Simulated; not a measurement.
Reaction (formal loss of a carbene): `C[SiH2]B(C)C` → `CB(C)[SiH3]` + `[CH2]` (triplet)

Computed with an electronic-structure code on PBE0-D4/def2-TZVP structures; ΔE is electronic, products minus reactants. CCSD(T)/CBS adds triple-zeta CCSD(T) − MP2 to the extrapolated MP2 energy (def2 sets, frozen cores). This one scheme is used for every species. Functionals use def2-TZVPP. Triplets are unrestricted, without spin–orbit coupling. Each species was taken in one conformer, which may not be the lowest.

`C[SiH2]B(C)C`:

Cartesian coordinates in Å:
```
C -1.247 1.915 0.985
Si 0.061 1.350 -0.242
B 0.375 -0.655 -0.302
C 1.210 -1.254 -1.478
C -0.183 -1.589 0.819
H -1.348 3.003 0.988
H -2.222 1.488 0.736
H -0.991 1.597 1.998
H 1.365 2.001 0.102
H -0.292 1.851 -1.607
H 0.460 -1.503 -2.247
H 1.714 -2.194 -1.234
H 1.914 -0.571 -1.958
H -0.233 -2.647 0.546
H 0.551 -1.516 1.639
H -1.134 -1.275 1.255
```

`CB(C)[SiH3]`:

Cartesian coordinates in Å:
```
C 1.559 -0.135 0.514
B 0.043 -0.111 0.146
C -0.962 -1.079 0.846
Si -0.590 1.178 -1.291
H 2.245 0.194 -0.270
H 1.656 0.607 1.324
H 1.902 -1.086 0.932
H -1.959 -0.664 1.010
H -1.108 -1.907 0.132
H -0.590 -1.529 1.771
H -0.249 0.601 -2.628
H -2.058 1.440 -1.284
H 0.111 2.492 -1.203
```

`[CH2]` (triplet):

```xyz
3

C     0.162    0.131    0.181
H    -0.061   -0.882    0.480
H    -0.101    0.752   -0.661
```

CCSD(T)/CBS gives +113.1 kcal/mol.

Another level gave +110.1 kcal/mol. Which?
A. MP2/def2-TZVPP
B. CCSD(T)/def2-TZVPP
C. PBE0-D4/def2-TZVPP
D. r2SCAN-D4/def2-TZVPP

B. CCSD(T)/def2-TZVPP 110.1, MP2/def2-TZVPP 113.7, PBE0-D4 112.4, r2SCAN-D4 108.0 kcal/mol.

Largest T1 diagnostic among the species: 0.011.

From PBE to PBE0 (25 % exact exchange), in def2-TZVPP and without D4, ΔE moves by −1.7 kcal/mol. The D4 term adds +2.6 kcal/mol with B3LYP and +1.4 kcal/mol with PBE0; it sums over pairs of atoms, weighted by their polarisabilities, and B3LYP, whose exchange is more repulsive, gets the larger term.

B3LYP here is the variant with VWN-RPA as its local correlation; programs differ in this.

CCSD(T)/CBS has its own doubt, a few kJ/mol and more with outer-core shells, so smaller differences from it don't rank the levels.

Wall-clock times of runs on species here (3 to 16 atoms): PBE0-D4/def2-TZVPP single point (3 runs), 0.5 to 3.5 s each; r2SCAN-D4/def2-TZVPP single point (3 runs), 0.91 to 5.5 s each; PBE0-D4/def2-TZVP relaxation (3 runs), 2.4 to 95 s each; PBE0-D4/def2-TZVP vibrational analysis (2 runs), 1.9 s to 1.8 min each; CCSD(T)/def2-TZVPP single point (3 runs), 1 s to 16 min each. They ran on 2 to 4 threads of AMD EPYC 7R13 or Arm Neoverse V2. The hosts were shared, so the times are rough. The program was a development build.
